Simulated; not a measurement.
Valence configurations of At I. Method: Dirac Kohn-Sham, PBE, spin-unpolarised, spherical densities, finite nucleus; open shells are shared between the two j in proportion to 2j + 1; Fermi nuclear charge, rms radius 5.5391 fm; computed with a radial shooting solver on a logarithmic mesh with Libxc functionals. Order these by energy: [Xe] 4f14 5d10 6s1.5 6p5.5; [Xe] 4f13.5 5d10 6s1.5 6p6; [Xe] 4f14 5d9 6s2 6p6; [Xe] 4f13 5d10 6s2 6p6; [Xe] 4f14 5d10 6s1 6p6; [Hg] 6p5.

Answer. From the lowest, in eV above it: [Hg] 6p5 0.000; [Xe] 4f14 5d10 6s1.5 6p5.5 6.204; [Xe] 4f14 5d10 6s1 6p6 12.483; [Xe] 4f14 5d9 6s2 6p6 34.254; [Xe] 4f13.5 5d10 6s1.5 6p6 102.31; [Xe] 4f13 5d10 6s2 6p6 196.79. NIST lists [Hg] 6p5 as the ground configuration; this level of theory agrees among the configurations tried. The energies are those of spherical spin-averaged densities, not of single terms.

Run times: 6 timed runs behind this needed 0.22 s of wall time each, on one thread (processor not recorded).
